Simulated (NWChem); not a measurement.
|  | SMILES | formula | geometry optimised at |
|---|---|---|---|
| A | FB(Cl)Cl | BCl2F | PBE0/def2-SVP |
| B | C=C(F)/C=C\F | C4H4F2 | PBE0/def2-SVP |
| C | OC[SiH2]Cl | CH5ClOSi | B3LYP/6-31G* (spherical d) |
| D | CO[Si]Br | CH3BrOSi, singlet | PBE-D3(BJ)/def2-SVP |

Question: Rank by vertical ionisation energy (ΔSCF), lowest first, as NWChem gives it at PBE0/6-31G*. Flexible species stand in one conformer each, which need not be the lowest.

Answer: B (8.67 eV), D (9.58 eV), C (9.84 eV), A (11.88 eV)
